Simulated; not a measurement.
Basis-set extrapolation for CH$_{8}$AlBSi$_{2}$, SMILES `C[Si]1([SiH3])[BH][AlH]1` (PBE0-D4/def2-TZVP geometry, frozen core). Multiplicity 1, RHF reference.

```
                      def2-TZVPP   def2-QZVPP
                 HF  -886.957649  -886.984649
    MP2 correlation    -0.618765    -0.659049
CCSD(T) correlation    -0.715893      not run
```

Energies in hartree. Use E(X) = E(∞) + A·exp(−7.88·√X) for Hartree–Fock and E(X) = E(∞) + B·X^(−2.97) for correlation, with X = 3 and 4, and add CCSD(T) minus MP2 of the smaller set to the MP2 limit.

What is the CCSD(T) energy at the basis-set limit?

HF limit: -886.984649 + (-0.027000) × 0.13774 = -886.98837. MP2 limit: -0.659049 + (-0.040284) × 0.74074 = -0.68889. Higher-order term: -0.715893 − (-0.618765) = -0.09713. Total: -887.77439 hartree, 264.8 kJ/mol below CCSD(T)/def2-TZVPP.

Wall times of runs on this molecule (13 atoms): PBE0-D4/def2-TZVPP single point, 5.5 s; CCSD(T)/def2-TZVPP single point, 3.7 min. They ran on 4 threads of Arm Neoverse V1. The hosts were shared, so the times are rough. The program was a development build.
